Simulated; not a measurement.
Reactions of `C#CB(C)CCl`.

Isolated molecules relaxed with PBE0-D4/def2-TZVP; ΔE leaves out vibrations. CBS: MP2 limit from def2 TZ/QZ plus the TZ coupled-cluster correction, frozen cores. This one scheme is used for every species. For Ge outer-core shells are correlated without core-valence functions, which leaves a few kJ/mol of doubt a bond. Scalar relativity is left out up to krypton. Each species was taken in one conformer, which may not be the lowest. Close contacts that the SMILES don't draw, and that count in the energies: Cl···B 2.32 Å in `CB([SiH3])CCl`.

| reaction | CCSD(T)/CBS(def2) (kJ/mol) |
| --- | --- |
| `C#CB(C)CCl` + `[CH3][GeH]([Cl])[Cl]` → `C#CB(C)C` + `Cl[CH2][GeH]([Cl])[Cl]` | ? |
| `C#CB(C)CCl` + `CO[SiH](C)N` → `CB(N)CCl` + `C#C[SiH](C)OC` | -62 |
| `C#CB(C)CCl` + BH₃ → `BB(C)CCl` + acetylene | 58 |
| `C#CB(C)CCl` + `OCS[SiH3]` → `CB([SiH3])CCl` + `C#CSCO` | 152 |

Task: Fill in the missing values. (Best estimate.)

Result: Computed: `C#CB(C)CCl` + `[CH3][GeH]([Cl])[Cl]` → `C#CB(C)C` + `Cl[CH2][GeH]([Cl])[Cl]`: +18.8 kJ/mol.

Largest T1 diagnostic: 0.013, for `C#C`.

Wall-clock times of runs on species here: PBE0-D4/def2-TZVP vibrational analysis (9 runs), 3.5 s to 3.7 min each. They ran on 2 to 4 threads of various AMD EPYC, Arm Neoverse and Intel Xeon processors (where recorded), plus one NVIDIA H100 GPU for one of the runs. Some shared hosts and GPUs; development build.
